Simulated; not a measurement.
Reactions of C₂H₄BN (`C#CBN`).

Isolated molecules relaxed with PBE0-D4/def2-TZVP; ΔE leaves out vibrations. CCSD(T)/CBS is the MP2 limit (def2-TZVPP, def2-QZVPP) plus CCSD(T) − MP2 in def2-TZVPP, frozen cores. This one scheme is used for every species. Functionals use def2-TZVPP. Elements past krypton have def2 core potentials. For Br, Se, Sn outer-core shells are correlated without core-valence functions, which leaves a few kJ/mol of doubt a bond. Scalar relativity is left out up to krypton. One conformer a species, not always the lowest. Close contacts that the SMILES don't draw, and that count in the energies: Se···B 2.28 Å in `C#CB[SiH2][SeH]`; N···B 1.89 Å in `B1C=NC1`.

```
                                                      reaction  revPBE-D4 (kJ/mol)  MP2/CBS(def2) (kJ/mol)  r2SCAN-D4 (kJ/mol)  CCSD(T)/CBS(def2) (kJ/mol)
                                 `C#CBN` + PH₃ → `C#CBP` + NH₃                 100                     109                 105                         110
             `C#CBN` + `[SiH3][SeH]` → `C#CB[SiH2][SeH]` + NH₃                 118                     138                 137                         145
                             `C#CBN` + `C=N` → `C#CBN=C` + NH₃                  22                      32                  24                          34
                    `C#CBN` + `[SnH4]` → `N[BH][SnH3]` + `C#C`                  59                      50                  63                          49
                                 `C#CBN` + H₂O → `C#CBO` + NH₃                   2                       4                  -1                           2
                   `C#CBN` + `O[SiH2]F` → `C#CO[SiH2]F` + `BN`                 145                     163                 150                         158
                           `C#CBN` + `NC=O` → `NBNC=O` + `C#C`                 -18                     -27                 -21                         -29
                                           `C#CBN` → `B1C=NC1`                 159                     195                 177                         189
`C#CBN` + `[OH][Al]([F])[Br]` → `C#CBO` + `[NH2][Al]([F])[Br]`                  40                      42                  40                          40
                                           `C#CBN` → `CC1=NB1`                  68                      94                  74                          91
```

Largest T1 diagnostic: 0.017, for `C#CBP`.

Wall-clock times of runs on species here (3 to 10 atoms): revPBE-D4/def2-TZVPP single point (22 runs), 0.2 to 10 s each; PBE0-D4/def2-TZVPP single point (22 runs), 0.2 to 11 s each; r2SCAN-D4/def2-TZVPP single point (22 runs), 0.45 to 18 s each; PBE0-D4/def2-TZVP relaxation (22 runs), 0.8 s to 2.6 min each; MP2/def2-QZVPP single point (13 runs), 7.5 to 58 s each; PBE0-D4/def2-TZVP vibrational analysis (22 runs), 0.8 s to 4.6 min each. They ran on 2 to 4 threads of various AMD EPYC, Arm Neoverse and Intel Xeon processors (where recorded). Some hosts were shared with other jobs. The program was a development build.
